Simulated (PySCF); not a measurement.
**Electronic structure of Pa⁸⁹⁺ (protactinium, charge +89) at the UHF level**

Configuration: 1s2, closed-shell 1S. Computed with PySCF 2.14 in an uncontracted even-tempered set (16 s from 330 bohr⁻², ratio 2.2; 7 p from 490 bohr⁻², ratio 2.4; 4 d from 1500 bohr⁻², ratio 2.4; 3 f from 2200 bohr⁻², ratio 2.4; 3 g from 3300 bohr⁻², ratio 2.4), with the spin-free X2C one-electron Hamiltonian (Gaussian nucleus).

| Item | Value |
| --- | --- |
| Total energy | -9387.948156 hartree |
| One-electron energy | -9463.7112 hartree |
| Hartree (Coulomb) energy | 151.5260 hartree |
| Exchange energy | -75.7630 hartree |
| ⟨S²⟩ | 0.0000 |
| ⟨L²⟩ | 0.000 |
| Sum of ⟨r⟩ | 0.02573 bohr |
| Sum of ⟨r²⟩ | 0.0004767 bohr² |

| shell | electrons | mean orbital energy (hartree) | rms radius, mean of both spins (bohr) |
| --- | --- | --- | --- |
| 1s | 2 | -4656.09257 | 0.0154 |

Densities and radii are taken from the X2C orbitals without a picture-change correction, which distorts them close to the nucleus.
